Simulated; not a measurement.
Which is lower?

Two relaxed structures of CH3BOS, singlet (PBE0-D4/def2-TZVP; forces vanish, vibrations not checked).

A:

```json
{"atom": "B1", "x (Å)": "-0.1665", "y (Å)": "1.1522", "z (Å)": "0.7893"}
{"atom": "O2", "x (Å)": "1.0743", "y (Å)": "-1.4464", "z (Å)": "-0.1566"}
{"atom": "C3", "x (Å)": "0.1332", "y (Å)": "-1.1435", "z (Å)": "-0.8139"}
{"atom": "S4", "x (Å)": "-0.9024", "y (Å)": "0.3249", "z (Å)": "-0.5988"}
{"atom": "H5", "x (Å)": "0.7875", "y (Å)": "0.6908", "z (Å)": "1.3248"}
{"atom": "H6", "x (Å)": "-0.6929", "y (Å)": "2.1674", "z (Å)": "1.1202"}
{"atom": "H7", "x (Å)": "-0.2332", "y (Å)": "-1.7454", "z (Å)": "-1.6649"}
```

B:

```xyz
7
angstrom
B -0.1374 1.0386 0.6263
O -0.6049 0.1804 -0.3322
C 0.0040 -0.9513 -0.7193
S 0.8253 -1.9592 0.2202
H 0.9900 0.9468 1.0024
H -0.9065 1.8756 0.9827
H -0.1704 -1.1309 -1.7801
```

Program: an electronic-structure code. Basis: def2-TZVPP. Cores are frozen in the correlated methods. B3LYP uses VWN-RPA correlation.

(1) Which structure is lower at CCSD(T), and by how much? (An estimate is asked for; the value comes from the calculation.)

(2) Do the other methods give the same order? (A judgement: the text doesn't fix the answer.)

The T1 diagnostic stays at or below 0.019. The restricted Hartree–Fock reference is unstable towards an unrestricted one at one or more of these structures.

Results:

(1) The calculation gives: B, by 0.153 eV (electronic energy, against the other). By their contacts, A is CH₃BOS ([BH2][S][CH][O]) and B is CH₃BOS ([BH2][O][CH][S]).

(2) By the calculation: Not all: PBE-D4 gives the other order.

```csv
method,E(B) − E(A) (eV)
PBE-D4,0.016
r2SCAN-D4,-0.030
PBE0-D4,-0.041
B3LYP-D4,-0.114
wB97M-V,-0.132
HF,-0.176
MP2,-0.160
CCSD,-0.159
CCSD(T),-0.153
```

Labels in which every atom is bracketed show which atoms are joined, not bond orders.

For scale, one of the runs: CCSD(T)/def2-TZVPP, 177 basis functions, launched by `dft run in.yaml --threads 2 --pin off --events-out ev --progress --plain --max-ram 4352MiB`. Hardware: 2 CPU threads of an Arm Neoverse V2, shared host. Wall time 36 s; peak host memory 1.6 GiB.
